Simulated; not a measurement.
Input (B3LYP-D3(BJ)/def2-TZVP):

Input:
```yaml
crystal:
  periodic: [false, false, false]
  atoms:
    - {symbol: Cd, position_ang: [-1.51425062, -0.91306820, -1.24934368]}
    - {symbol: C, position_ang: [0.19591330, 0.12663177, 0.16459248]}
    - {symbol: H, position_ang: [0.72903789, -0.66314548, 0.69015364]}
    - {symbol: H, position_ang: [-0.30190406, 0.78991711, 0.86932948]}
    - {symbol: H, position_ang: [0.87273032, 0.68599866, -0.47796548]}
basis:
  gaussian:
    orbitals: def2-TZVP
hamiltonian:
  xc: b3lyp
  dispersion: d3bj
magnetization: {spin_polarized: true, initial_magnetization: 1}
relax: {f_tol: 0.002, max_steps: 150}
```

End of the output:

```
710 factors; their error is unknown
mean field: 0.28 GiB planned
mean field evaluation 32: about -5652.2028 eV, gradient 8.2e-6 eV
mean field -5652.20277857 eV, -207.7146209117 hartree, gradient 1.2e-5 eV, S^2 0.759955; 0 other end points of the search recorded, 0 dependent functions left out
the calculation of the forces begins
reference -5652.20298853 eV, -207.7146286276 hartree; 15, 14 occupied and 74, 75 virtual orbitals, 710 factors
relax step   3: F+E_penalty+E_count = -5652.34149537 eV  Δ(F+E_penalty+E_count) = +1.826e-2 eV  max|allowed force component| = 4.763e-1 eV/Å  Δτ_max = 0.0570 Å  (32 SCF iters, rejected (line search))
these checks for a lower state are left out or cut short: starts, cluster_reference, orbital_swaps, neighbouring_geometries, increment
integrals: 0.02 GiB planned
710 factors; their error is unknown
mean field: 0.28 GiB planned
mean field -5652.23530873 eV, -207.7158163733 hartree, gradient 1.4e-5 eV, S^2 0.758563; 0 other end points of the search recorded, 0 dependent functions left out
the calculation of the forces begins
reference -5652.23551883 eV, -207.7158240943 hartree; 15, 14 occupied and 74, 75 virtual orbitals, 710 factors
relax step   4: F+E_penalty+E_count = -5652.36969428 eV  Δ(F+E_penalty+E_count) = -9.936e-3 eV  max|allowed force component| = 1.001e-1 eV/Å  Δτ_max = 0.0278 Å  (34 SCF iters, accepted)
these checks for a lower state are left out or cut short: starts, cluster_reference, orbital_swaps, neighbouring_geometries, increment
integrals: 0.02 GiB planned
710 factors; their error is unknown
mean field: 0.28 GiB planned
mean field -5652.23679055 eV, -207.7158708289 hartree, gradient 1.4e-5 eV, S^2 0.758915; 0 other end points of the search recorded, 0 dependent functions left out
the calculation of the forces begins
reference -5652.23700092 eV, -207.7158785602 hartree; 15, 14 occupied and 74, 75 virtual orbitals, 710 factors
relax step   5: F+E_penalty+E_count = -5652.37240868 eV  Δ(F+E_penalty+E_count) = -2.714e-3 eV  max|allowed force component| = 7.137e-3 eV/Å  Δτ_max = 0.0247 Å  (34 SCF iters, accepted)
these checks for a lower state are left out or cut short: starts, cluster_reference, orbital_swaps, neighbouring_geometries, increment
integrals: 0.02 GiB planned
710 factors; their error is unknown
mean field: 0.28 GiB planned
mean field -5652.23668926 eV, -207.7158671067 hartree, gradient 2.0e-5 eV, S^2 0.758951; 0 other end points of the search recorded, 0 dependent functions left out
the calculation of the forces begins
reference -5652.23689967 eV, -207.7158748390 hartree; 15, 14 occupied and 74, 75 virtual orbitals, 710 factors
relax step   6: F+E_penalty+E_count = -5652.37242088 eV  Δ(F+E_penalty+E_count) = -1.220e-5 eV  max|allowed force component| = 2.933e-4 eV/Å  Δτ_max = 0.0019 Å  (34 SCF iters, accepted)
integrals: 0.02 GiB planned
710 factors; their error is unknown
mean field: 0.28 GiB planned
mean field evaluation 64: about -5651.4351 eV, gradient 1.1e1 eV
mean field -5652.23668926 eV, -207.7158671067 hartree, gradient 2.0e-5 eV, S^2 0.758951; 1 other end points of the search recorded, 0 dependent functions left out
the calculation of the forces begins
reference -5652.23689967 eV, -207.7158748390 hartree; 15, 14 occupied and 74, 75 virtual orbitals, 710 factors
Total energy: -5652.37263128 eV, -207.7208628839 hartree
Atom 0 at    -1.426066    -0.859400    -1.175920 Å, force    -0.000245    -0.000148    -0.000192 eV/Å
Atom 1 at     0.197593     0.127630     0.165673 Å, force     0.000220     0.000138     0.000233 eV/Å
Atom 2 at     0.702251    -0.692112     0.669034 Å, force     0.000103    -0.000293     0.000080 eV/Å
Atom 3 at    -0.340566     0.777323     0.850007 Å, force    -0.000235     0.000167     0.000135 eV/Å
Atom 4 at     0.848314     0.672892    -0.512026 Å, force     0.000158     0.000137    -0.000256 eV/Å
Dipole moment:     0.018626     0.011322     0.015390 e Å
```
